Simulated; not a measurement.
Exchange energies: the exact (Fock) value of the Kohn-Sham orbitals and density-functional approximations, in hartree. Species: Rn3+ [Hg] 6p3; Hg+ [Xe] 4f14 5d10 6s1; F2+ [He] 2s2 2p3; Xe [Xe]. Method: non-relativistic Kohn-Sham, exchange-only B88, spin-polarised, spherical densities, point nucleus; computed with a radial shooting solver on a logarithmic mesh with Libxc functionals. Every spin shell is full or empty, so the densities are truly spherical. Functionals are evaluated on that one density, not self-consistently.

| functional | Rn3+ | Hg+ | F2+ | Xe |
|---|---|---|---|---|
| exact | -386.505 | -344.876 | -9.18448 | -178.992 |
| LDA | -372.12 | -331.84 | -8.2431 | -170.54 |
| revPBE | -385.37 | -344.05 | -9.1794 | -178.43 |
| RPBE | -385.49 | -344.17 | -9.2001 | -178.52 |
| OPTX | -394.01 | -351.49 | -9.1782 | -181.28 |
| G96 | -388.18 | -346.54 | -9.1761 | -179.60 |
| APBE | -387.26 | -345.79 | -9.2289 | -179.49 |
| TPSS | -384.66 | -343.47 | -9.2107 | -178.40 |
| revTPSS | -382.92 | -341.83 | -9.1693 | -177.30 |

Run times: 4 timed runs behind this took 0.07 to 0.24 s of wall time each, on one thread (processor not recorded).
